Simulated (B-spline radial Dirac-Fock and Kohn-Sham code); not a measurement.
**Subshell cross sections of Bk⁺, photon energy He I (21.22 eV)**

System: berkelium as Bk⁺ in the configuration [Rn] 5f9 7p1 (an excited configuration).

Model: Dirac-Hartree-Slater photoionisation with all multipoles and Dirac-Fock thresholds. Program: a radial atomic solver. The asymmetry parameter β is from the dipole term alone. Kinetic energies are from the vacuum level. Open shells are spread statistically over j, without multiplet splitting.

The last column is dσ/dΩ = σ/(4π) · [1 + β P₂(cos θ)] at θ = 90° from the polarisation vector of linearly polarised light.

| subshell | electrons | binding (eV) | kinetic (eV) | σ (kb) | β | dσ/dΩ (kb/sr) |
| --- | --- | --- | --- | --- | --- | --- |
| O6 (5f5/2) | 3.86 | 15.48 | 5.74 | 1290 | 1.73 | 14.0 |
| O7 (5f7/2) | 5.14 | 13.95 | 7.27 | 2420 | 1.46 | 52.1 |
| Q2 (7p1/2) | 0.33 | 8.05 | 13.17 | 186 | 1.89 | 0.827 |
| Q3 (7p3/2) | 0.67 | 7.28 | 13.94 | 131 | 1.99 | ≈ 0 |

Branching ratios of the spin-orbit partners (statistical value in brackets): 5f 1.87 (1.33), 7p 0.70 (2.00).

At such low photon energies correlation between channels can change these cross sections by tens of per cent.

Values without a named source are computed, but for edge energies of neutral atoms, which are taken from tables.
